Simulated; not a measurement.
Frontier orbitals of C₂H₈BFSi (`BC(F)C[SiH3]`).

```xyz
13

B     0.436    0.550    1.983
C     0.342    0.920    0.490
F     1.558    0.929   -0.198
C    -0.483   -0.312    0.064
Si   -0.224   -0.730   -1.762
H     1.383   -0.060    2.378
H    -0.508    0.755    2.686
H    -0.192    1.830    0.210
H    -0.216   -1.211    0.642
H    -1.545   -0.123    0.237
H    -0.420    0.493   -2.581
H    -1.250   -1.738   -2.143
H     1.120   -1.303   -2.007
```

The species carries charge 0 and has multiplicity 1. The geometry is a stationary point of PBE0-D4/def2-TZVP. It is one conformer, not always the lowest. Basis def2-TZVPP.

Orbital energies of one run (eV). Highest occupied ones, from the top: -9.69, -10.85, -10.88, -11.16, -11.52, -11.81, -13.30, -13.93, -15.04, -15.85, -16.22, -17.15, -19.98, -24.25. Empty: -0.34, 1.40, 1.97, 2.35, 2.43, 2.57.

Question: Which functional gave them?
A. B97M-V
B. BHLYP
C. ωB97M-V
D. PBE0

Answer: B. HOMO energies: BHLYP -9.69, PBE0 -8.39, ωB97M-V -10.67, B97M-V -7.45 eV.

Wall-clock times of runs on this molecule (13 atoms): PBE0-D4/def2-TZVPP single point, 6.5 s; B97M-V/def2-TZVPP single point, 19 s; wB97M-V/def2-TZVPP single point, 21 s; PBE0-D4/def2-TZVP relaxation, 96 s; PBE0-D4/def2-TZVP vibrational analysis, 5.4 min. They ran on 4 threads (processor not recorded). The program was a development build.
